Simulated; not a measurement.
`O[SiH]([SiH3])Cl` + `BCC(C)N` → `N[SiH]([SiH3])Cl` + `BCC(C)O`  (redistribution)

Computed with an electronic-structure code on PBE0-D4/def2-TZVP structures; ΔE is electronic, products minus reactants. CCSD(T)/CBS adds triple-zeta CCSD(T) − MP2 to the extrapolated MP2 energy (def2 sets, frozen cores). Functionals use def2-TZVPP. B3LYP here is the variant with VWN-RPA as its local correlation; programs differ in this. One conformer a species, not always the lowest.

```
             level  ΔE (kJ/mol)  difference from CCSD(T)/CBS
            PBE-D4         37.3                         -4.4
         r2SCAN-D4         39.1                         -2.6
           PBE0-D4         38.3                         -3.4
          B3LYP-D4         38.7                         -3.0
           ωB97X-V         38.9                         -2.8
           ωB97M-V         39.3                         -2.4
               PBE         37.0                         -4.7
              PBE0         38.2                         -3.5
             B3LYP         38.3                         -3.4
     HF/def2-TZVPP         39.4                         -2.3
CCSD(T)/def2-TZVPP         41.7                          0.0
     HF/def2-QZVPP         40.0                         -1.7
    MP2/def2-QZVPP         44.3                          2.6
SCS-MP2/def2-QZVPP         43.2                          1.5
      HF/CBS(def2)         40.1                         -1.6
    CCSD/CBS(def2)         41.7                          0.0
       CCSD(T)/CBS         41.7                            0
```

Largest T1 diagnostic among the species: 0.012.

CCSD(T)/CBS has its own doubt, a few kJ/mol and more with outer-core shells, so smaller differences from it don't rank the levels.

Wall-clock times of runs on species here (9 to 15 atoms): PBE-D4/def2-TZVPP single point (4 runs), 2.3 to 4.1 s each on 2 to 4 threads; r2SCAN-D4/def2-TZVPP single point (4 runs), 3.9 to 8.5 s each on 2 to 4 threads; MP2/def2-QZVPP single point (4 runs), 24 to 43 s each on 2 to 4 threads; PBE0-D4/def2-TZVP vibrational analysis (2 runs), 3.2 to 3.4 min each on 2 threads. They ran on AMD EPYC 7B13 or Arm Neoverse V1 (where recorded). Some hosts were shared with other jobs. The program was a development build.
